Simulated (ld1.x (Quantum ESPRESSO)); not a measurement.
Building the PAW potential for Tl (Z = 81) (PBEsol, scalar-relativistic).

Tl (Z = 81), PAW, made with ld1.x (Quantum ESPRESSO) 7.5 (PBEsol, scalar-relativistic). Core [Xe] 4f14 5d10, reference 6s1 6p2. Waves: 6s (bound): rcut 1.70, rcutus 2.05 bohr; 6s channel at -0.25 Ry: rcut 1.70, rcutus 2.05 bohr; 6p (bound): rcut 2.65, rcutus 2.80 bohr; 6p channel at 2.4 Ry: rcut 2.65, rcutus 2.80 bohr. Local part: all-electron potential smoothed inside 1.55 bohr (lloc = -1). Core correction: Bessel-smoothed model core inside 1.60 bohr. Augmentation charge: PSQ, radius 1.20 bohr.

Results:

```
Cutoffs needed                            : 6 Ry and 12 Ry (the cutoffs (Ry, on a coarse ladder) from which the occupation-weighted sum of valence levels, in a spherical-Bessel basis at the reference potential, stays within 10 and 1 mRy of its value at 400 Ry)
Ghost test                                : ghost states, extra bound levels that the all-electron valence spectrum of the same l lacks: s at -119.3 eV, d at -15.7 eV, p at -6.8 eV; a true bound ghost makes a file unfit for plane-wave use (spherical-Bessel basis up to 400 Ry, 20 bohr box)
Configuration tests                       : test run stopped at test 1 of 7 (negative rho)
Lowest eigenvalue of the overlap operator : 0.39 (s channel)
Density cutoff estimated by the generator : 162 Ry
```

Generation and tests took about 0.76 s on one core of a shared server CPU.
